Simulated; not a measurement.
Reaction (redistribution): `CCB(C)O` + `CBNC` → `CBCC` + `CBNCO`

Program: an electronic-structure code. Geometries: PBE0-D4/def2-TZVP. ΔE: electronic, gas phase. CBS: MP2 limit from def2 TZ/QZ plus the TZ coupled-cluster correction, frozen cores. DFT in def2-TZVPP. B3LYP here is the variant with VWN-RPA as its local correlation; programs differ in this. One conformer a species, not always the lowest.

Problem. Is it downhill or uphill in electronic energy at CCSD(T)/CBS, and by how much? (Estimate.)

Solution. The calculation gave: Uphill: ΔE = +2.14 eV.

Problem. What do these levels give: r2SCAN-D4, B3LYP-D4, ωB97X-V, MP2/def2-TZVPP, SCS-MP2/def2-TZVPP, HF/CBS(def2)? (Best estimate.)

Solution. Computed: r2SCAN-D4 2.13, B3LYP-D4 2.11, ωB97X-V 2.07, MP2/def2-TZVPP 2.18, SCS-MP2/def2-TZVPP 2.13, HF/CBS(def2) 2.04 eV.

Largest T1 diagnostic among the species: 0.012.

In def2-TZVPP, CCSD(T) changes the Hartree–Fock value by +0.09 eV (the triples alone add +0.01 eV) and MP2 changes it by +0.14 eV.

Wall-clock times of runs on species here (12 to 14 atoms): PBE0-D4/def2-TZVPP single point (4 runs), 2.1 to 3.4 s each; CCSD(T)/def2-TZVPP single point (4 runs), 2.3 to 5.4 min each. They ran on 2 to 4 threads of Arm Neoverse V2 (where recorded). Some hosts were shared, and the program was a development build.
